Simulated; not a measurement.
Reactions of H5OPSSi, SMILES `OP([SiH3])S`.

Isolated molecules relaxed with PBE0-D4/def2-TZVP; ΔE leaves out vibrations. CBS: MP2 limit from def2 TZ/QZ plus the TZ coupled-cluster correction, frozen cores. DFT in def2-TZVPP. B3LYP here is the variant with VWN-RPA as its local correlation; programs differ in this. For Br outer-core shells are correlated without core-valence functions, which leaves a few kJ/mol of doubt a bond. Scalar relativity is left out up to krypton. Each species was taken in one conformer, which may not be the lowest.

```csv
reaction,B3LYP-D4 (eV)
`OP([SiH3])S` + `B[SiH2]N` → `B[SiH2]N[SiH3]` + `OPS`,-0.43
`OP([SiH3])S` + `O[CH2][ZnH]` → `[SiH3]O[CH2][ZnH]` + `OPS`,-0.87
`OP([SiH3])S` + `[OH][Al]([Cl])[Br]` → `[SiH3][O][Al]([Cl])[Br]` + `OPS`,-1.00
`OP([SiH3])S` + `COB(N)O` → `COB(N)O[SiH3]` + `OPS`,-0.82
`OP([SiH3])S` + `C#CC[SiH3]` → `C#CC([SiH3])[SiH3]` + `OPS`,0.09
`OP([SiH3])S` + `C[SiH](N)N` → `C[Si](N)(N)[SiH3]` + `OPS`,0.17
```

Give the CCSD(T)/CBS values in the same order. (An estimate is asked.)

Computed: -0.47, -0.90, -1.02, -0.83, 0.04, 0.17 eV.

Largest T1 diagnostic: 0.014, for `O[CH2][ZnH]`.

Wall-clock times of runs on species here: PBE0-D4/def2-TZVP vibrational analysis (11 runs), 42 s to 2.7 min each. They ran on 2 to 4 threads of various AMD EPYC and Arm Neoverse processors (where recorded). Some shared hosts; development build.
